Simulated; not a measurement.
Molecular dynamics of FH6N3Si

Input file:

```yaml
crystal:
  periodic: [false, false, false]
  atoms:
    - { symbol: Si, position_ang: [-0.034835, -0.057207, 0.003405] }
    - { symbol: "N", position_ang: [0.028659, -0.164793, 1.754822] }
    - { symbol: H, position_ang: [-0.914495, -0.198158, 2.204395] }
    - { symbol: H, position_ang: [0.545041, 0.613948, 2.224057] }
    - { symbol: F, position_ang: [1.520356, -0.113848, -0.483037] }
    - { symbol: "N", position_ang: [-0.717554, 1.346877, -0.799029] }
    - { symbol: H, position_ang: [-1.741477, 1.467995, -0.627943] }
    - { symbol: H, position_ang: [-0.271734, 2.258196, -0.54655] }
    - { symbol: "N", position_ang: [-1.076276, -1.371727, -0.471808] }
    - { symbol: H, position_ang: [-0.785204, -2.305311, -0.107424] }
    - { symbol: H, position_ang: [-1.19558, -1.475972, -1.503289] }
basis:
  gaussian: { orbitals: STO-3G }
hamiltonian:
  xc: b3lyp
  dispersion: d4
md:
  timestep: 0.25
  n_steps: 300
  ensemble: nve
  temperature: 3000.0
  initial_velocities: maxwell_boltzmann
  seed: 69833
```

Command:

```bash
$ dft run input.yaml --threads 1 --pin off --max-ram 2048MiB --backend cpu --events-out ev --progress --plain --runs-dir out
```

It starts from a relaxed structure.

Output, in part (step lines, the closing report, with atoms numbered from 0):

```
md step     0: t =     0.00 fs  T =  3000.0 K  F+E_penalty+E_count = -14973.34396056 eV  E_kin = 3.490020 eV  conserved = -14969.85394059 eV  (21 SCF iters)
[... lines left out ...]
Total energy: -14972.07728515 eV, -550.2136917908 hartree
Atom 0 at    -0.048350    -0.068902     0.038839 Å, force     1.532228     1.771277    -1.867930 eV/Å
Atom 1 at    -0.056585    -0.005906     1.828822 Å, force     4.335900    -2.480631    -1.877886 eV/Å
Atom 2 at     0.904703     0.097408     2.370326 Å, force    -2.747205     0.121138    -1.334528 eV/Å
Atom 3 at    -0.802705     0.537933     2.168328 Å, force    -1.911116     2.031270     1.795147 eV/Å
Atom 4 at     1.560715    -0.296738    -0.532866 Å, force    -2.462656     0.580939     1.103577 eV/Å
Atom 5 at    -0.759669     1.487453    -0.674991 Å, force     2.599102    -1.408777    -0.417907 eV/Å
Atom 6 at    -1.671633     1.712759    -0.300987 Å, force    -1.221000     0.733764     0.364904 eV/Å
Atom 7 at    -0.290363     2.343587    -1.148914 Å, force    -0.646793    -1.943267     1.227994 eV/Å
Atom 8 at    -0.925083    -1.475082    -0.684639 Å, force    -2.519819    -0.037132    -0.062592 eV/Å
Atom 9 at    -1.432423    -2.032716     0.094789 Å, force     0.667114     0.565308    -0.741322 eV/Å
Atom 10 at    -1.786334    -1.250466    -1.382843 Å, force     2.374246     0.066111     1.810540 eV/Å
Dipole moment:    -0.314618     0.384622     0.331341 e Å
```

The steps, from the saved trajectory:

```tsv
time (fs)	T (K)	potential energy less start (eV)	conserved less start (meV/atom)
0	3000	0.000	0.00
2.5	1466	1.795	0.93
5	1771	1.435	0.52
7.5	698	2.689	1.08
10	1603	1.628	0.31
12.5	890	2.463	0.78
15	1902	1.283	0.58
17.5	1766	1.446	0.95
20	2294	0.826	0.47
22.5	1275	2.015	0.71
25	1433	1.831	0.70
27.5	1125	2.192	0.92
30	1579	1.659	0.51
32.5	921	2.427	0.80
35	1647	1.581	0.65
37.5	1336	1.944	0.83
40	2047	1.111	0.22
42.5	1035	2.296	0.87
45	1591	1.647	0.66
47.5	1620	1.611	0.50
50	1942	1.234	0.25
52.5	1072	2.251	0.80
55	1443	1.819	0.73
57.5	1498	1.752	0.47
60	2013	1.150	0.12
62.5	979	2.361	0.93
65	2195	0.940	0.38
67.5	1243	2.059	1.30
70	2114	1.035	0.36
72.5	922	2.427	0.93
75	1915	1.267	0.39
```

All steps were run. The conserved energy stayed within 1.4 meV per atom of its start (net change 0.39 meV per atom), so the integration is sound. Over the second half the temperature averaged 0.51 of the 3000 K drawn at the start: a run that starts near a minimum puts about half its kinetic energy into the potential. A run of 0.075 ps of so small a system gives no equilibrium averages. Limits of this set-up: minimal basis.

The same pairs are bonded in the first frame and the last. Pairs count as bonded within 1.25 times the sum of covalent radii (0.12 Å more for H–H).

Last frame:

```xyz
11
Properties=species:S:1:pos:R:3
Si -0.048 -0.069 0.039
N -0.057 -0.006 1.829
H 0.905 0.097 2.370
H -0.803 0.538 2.168
F 1.561 -0.297 -0.533
N -0.760 1.488 -0.675
H -1.672 1.713 -0.301
H -0.290 2.344 -1.149
N -0.925 -1.475 -0.685
H -1.432 -2.033 0.095
H -1.786 -1.250 -1.383
```

The run took 9.7 min on 1 thread of Arm Neoverse V2, on a shared host, peak memory 0.099 GiB.
